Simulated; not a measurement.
`F[CH2][ZnH]` + H₂ → `[ZnH2]` + `CF` at 600 K and 1 bar (hydrogenolysis of a Zn–C bond).

Program: an electronic-structure code. Geometries: PBE0-D4/def2-TZVP. ΔE: electronic, gas phase. CCSD(T)/CBS is the MP2 limit (def2-TZVPP, def2-QZVPP) plus CCSD(T) − MP2 in def2-TZVPP, frozen cores. This one scheme is used for every species. Scalar relativity is left out up to krypton.

```json
{"species": "`F[CH2][ZnH]`", "CCSD(T)/CBS energy (Eh)": "-1917.98456", "H − E (kJ/mol)": "129.1", "S (J/(mol·K))": "341.2"}
{"species": "H₂", "CCSD(T)/CBS energy (Eh)": "-1.17544", "H − E (kJ/mol)": "43.9", "S (J/(mol·K))": "150.8"}
{"species": "`[ZnH2]`", "CCSD(T)/CBS energy (Eh)": "-1779.54550", "H − E (kJ/mol)": "52.6", "S (J/(mol·K))": "230.0"}
{"species": "`CF`", "CCSD(T)/CBS energy (Eh)": "-139.63461", "H − E (kJ/mol)": "127.6", "S (J/(mol·K))": "254.6"}
```

H − E and S are ideal-gas, rigid-rotor, harmonic terms from PBE0-D4/def2-TZVP. The MP2-based limit puts H₂ 0.8 mEh under its directly extrapolated value; such offsets cancel only in part. 1 Eh = 2625.50 kJ/mol, R = 8.31446 J/(mol·K).

Problem. By hand: ΔE, ΔH, ΔS and ΔG.

Solution. ΔE = (-1779.54550) + (-139.63461) − (-1917.98456) − (-1.17544) = -0.02011 Eh = -52.8 kJ/mol. Δ(H − E) = 52.6 + 127.6 − 129.1 − 43.9 = 7.2, so ΔH = -45.6 kJ/mol. ΔS = 230.0 + 254.6 − 341.2 − 150.8 = -7.4 J/(mol·K). ΔG = -45.6 − 600 × (-7.4)/1000 = -41.2 kJ/mol.

Problem. By hand: the equilibrium constant, and the temperature at which ΔG would vanish if ΔH and ΔS stayed fixed.

Solution. log₁₀ K = −ΔG/(RT ln 10) = 3.6. ΔG = 0 at ΔH/ΔS = 6162 K, far beyond where these terms or the molecules hold.

The number of gas molecules stays the same, so ΔS is small and ΔH decides. A doubt of 5 kJ/mol in ΔE shifts log₁₀ K by 0.4 here. These are equilibria of isolated gas molecules and say nothing of rates. Largest T1 diagnostic: 0.016 (customary marks: 0.02 for closed shells, 0.045 for open ones).

Wall times of runs on species here (2 to 6 atoms): PBE0-D4/def2-TZVPP single point (4 runs), 0.05 to 3 s each; CCSD(T)/def2-TZVPP single point (2 runs), 0.1 to 1.5 s each; PBE0-D4/def2-TZVP relaxation (4 runs), 0.15 to 21 s each; CCSD(T)/def2-QZVPP single point (2 runs), 0.15 to 16 s each; PBE0-D4/def2-TZVP vibrational analysis (4 runs), 0.15 to 54 s each. They ran on 2 threads of Intel Xeon Platinum 8175M (where recorded). Some hosts were shared, and the program was a development build.
